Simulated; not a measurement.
Neutral astatine, configuration [Xe] 4f14 5d9 6s2 6p5 7p1 (not the ground configuration). Method: Dirac Kohn-Sham, SOGGA, spin-unpolarised, spherical densities, finite nucleus; open shells fill j = l - 1/2 first; Fermi nuclear charge, rms radius 5.5391 fm; computed with a radial shooting solver on a logarithmic mesh with Libxc functionals.

Spin-orbit splittings of the eigenvalues, e(l+1/2) - e(l-1/2), with zeta = 2 splitting/(2l+1) and mean radii in bohr:

shell  occ.  splitting (eV)  zeta (eV)  <r> j=l-1/2  <r> j=l+1/2
2p        6            2598       1732      0.05197      0.06126
3p        6           585.7      390.5       0.1560       0.1729
3d       10           123.2      49.29       0.1498       0.1549
4p        6           146.4      97.58       0.3633       0.3984
4d       10           27.31      10.92       0.4000       0.4110
4f       14           6.500      1.857       0.4147       0.4206
5p        6           30.20      20.13       0.8315       0.9154
5d        9           4.070      1.628        1.085        1.120
6p        5           3.715      2.476        2.197        2.483
7p        1          0.1749     0.1166        7.942        8.599

The calculation behind this took 0.21 s of wall time on one thread (processor not recorded).
